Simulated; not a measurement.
Species: C4H5GeS, net charge 0, doublet state. It need not be the lowest isomer of its formula. 
Structure (B3LYP-D3(BJ)/def2-TZVP minimum search):
SMILES: c1[c]s[c]([GeH3])c1
```xyz
11

Ge    -1.6659     0.0347     0.3937
C      0.2531     0.0920     0.0902
C      1.1944     0.7202     0.8671
C      2.5382     0.5892     0.3906
C      2.5392    -0.1462    -0.7440
S      1.0189    -0.6882    -1.2696
H     -2.4201     0.6689    -0.7867
H     -2.1440    -1.4166     0.5652
H     -1.9298     0.8335     1.6797
H      0.9412     1.2686     1.7648
H      3.4078     1.0140     0.8684
```
Charge 0, spin multiplicity 2.

Total electronic energies in hartree. Cores are frozen in the correlated levels unless marked. UHF or UKS for open shells. No spin-orbit coupling. Frozen are the shells of the preceding noble gas and the d and f shells that filled before the atom's block. No relativistic terms. Basis-set limits of correlation are two-point, X^-3; Hartree-Fock from the larger set. The bracket is a focal-point correction in the basis named.

The UHF reference is spin-contaminated (<S^2> 0.39 over the pure value in the largest basis). 

```json
[
 {"level": "HF/6-31G*", "program": "unnamed code", "energy (Eh)": "-2626.87373"},
 {"level": "RI-HF/def2-QZVPP", "program": "unnamed code", "energy (Eh)": "-2627.31412"},
 {"level": "SVWN5/def2-TZVPD", "program": "unnamed code", "energy (Eh)": "-2624.64887"},
 {"level": "PBE-D3(BJ)/def2-TZVPD", "program": "unnamed code + dftd3", "energy (Eh)": "-2629.91122"},
 {"level": "PBE-D4/def2-TZVPD", "program": "unnamed code + dftd4", "energy (Eh)": "-2629.91189"},
 {"level": "r2SCAN/def2-TZVPD", "program": "unnamed code", "energy (Eh)": "-2630.46561"},
 {"level": "PBE0/STO-3G", "program": "unnamed code", "energy (Eh)": "(withheld)"},
 {"level": "r2SCAN0-D4/def2-TZVPD", "program": "unnamed code + dftd4", "energy (Eh)": "-2630.42643"},
 {"level": "LC-wPBE-D4/def2-TZVPD", "program": "unnamed code + dftd4", "energy (Eh)": "-2630.09332"},
 {"level": "wB97M-V/def2-TZVPD", "program": "unnamed code", "energy (Eh)": "-2630.37961"},
 {"level": "wB97X-V/def2-TZVPD", "program": "unnamed code", "energy (Eh)": "(withheld)"},
 {"level": "B2GP-PLYP-D3(BJ)/def2-TZVPD", "program": "unnamed code + dftd3", "energy (Eh)": "(withheld)"},
 {"level": "B2PLYP/def2-TZVPD", "program": "unnamed code", "energy (Eh)": "-2629.90243"},
 {"level": "RPA@PBE/def2-QZVPP", "program": "unnamed code", "energy (Eh)": "-2628.81563"},
 {"level": "MP2/6-31G", "program": "unnamed code", "energy (Eh)": "-2627.12359"},
 {"level": "MP2/def2-SVP", "program": "unnamed code", "energy (Eh)": "-2627.37503"},
 {"level": "RI-MP2/def2-TZVPP", "program": "unnamed code", "energy (Eh)": "-2628.11929"},
 {"level": "RI-MP2/CBS(def2-TZVPP,def2-QZVPP)", "program": "unnamed code", "energy (Eh)": "-2628.2846"},
 {"level": "SCS-MP2/6-31G*", "program": "unnamed code", "energy (Eh)": "-2627.51595"},
 {"level": "CCSD(T)/6-31G", "program": "unnamed code", "energy (Eh)": "-2627.21242"},
 {"level": "CCSD(T)/def2-TZVPP", "program": "unnamed code", "energy (Eh)": "-2628.23346"},
 {"level": "RI-MP2/CBS(def2-TZVPP,def2-QZVPP)+[CCSD(T)-MP2]/def2-TZVPP", "program": "unnamed code", "energy (Eh)": "-2628.3983"},
 {"level": "CCSD(T)/CBS(def2-TZVPP,def2-QZVPP)", "program": "unnamed code", "energy (Eh)": "-2628.3890"}
]
```

Q: Some entries are withheld; supply them.

A: 
- PBE0/STO-3G, energy (Eh): -2599.79583
- wB97X-V/def2-TZVPD, energy (Eh): -2630.28807
- B2GP-PLYP-D3(BJ)/def2-TZVPD, energy (Eh): -2629.68528
